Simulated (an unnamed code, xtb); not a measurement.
CBClO: which of two isomers lies lower

We compare I, the triplet with the links of `O=[B-]=[C+]Cl`, with II, the triplet with the links of `O=C=BCl`. Both are isolated molecules in the gas phase, relaxed with B3LYP-D4/def2-TZVP.

I (Å):

```xyz
4

C    -0.8478   -0.6555    1.1760
B    -0.0594   -1.8417    0.8625
Cl   -1.0626    0.6050    2.1768
O     0.5495   -2.8411    0.5389
```

II (Å):

```xyz
4

C     0.0000    0.0000   -0.8195
B     0.0000    0.0000    0.5645
Cl    0.0000    0.0000    2.2506
O     0.0000    0.0000   -1.9956
```

Problem. Estimate E(II) − E(I) at the level CCSD(T)/def2-TZVPP.

Solution. Calculated at CCSD(T)/def2-TZVPP: E(II) − E(I) = −9.6 kcal/mol, so structure II lies lower.

The same difference at several levels:

| level | geometry | E(II) − E(I) (kcal/mol) | departure from the last row (kcal/mol) | job, with rough time for the two |
| --- | --- | --- | --- | --- |
| B3LYP-D4/def2-TZVP | B3LYP-D4/def2-TZVP | −12.4 | −2.8 | optimisation, 41 s |
| HF/def2-TZVPP | B3LYP-D4/def2-TZVP | −3.3 | +6.3 | part of the CCSD(T) run |
| MP2/def2-TZVPP | B3LYP-D4/def2-TZVP | −10.5 | −0.9 | part of the CCSD(T) run |
| CCSD(T)/def2-TZVPP | B3LYP-D4/def2-TZVP | −9.6 |  | single point, 33 s |

As drawn, II has 1 C=O, 1 B–Cl in place of 1 B=O, 1 C–Cl.

The levels shown agree on the order. The largest departure from CCSD(T)/def2-TZVPP is that of HF/def2-TZVPP, 6.3 kcal/mol. Levels run at GFN2-xTB geometries aren't shown. The triplet state of I needn't be its ground state. The triplet state of II needn't be its ground state.

With harmonic frequencies from B3LYP-D4/def2-TZVP (ideal gas, rigid rotor, one conformer each, 298.15 K, 1 atm): on the last row, ΔE + ΔZPE = −9.4, ΔH = −9.1, ΔG = −8.6 kcal/mol.

Open shells are spin-unrestricted. The correlated steps freeze 8 core orbitals. Codes used: unnamed code; the last row on 2 threads of Arm Neoverse V1 on a shared host.
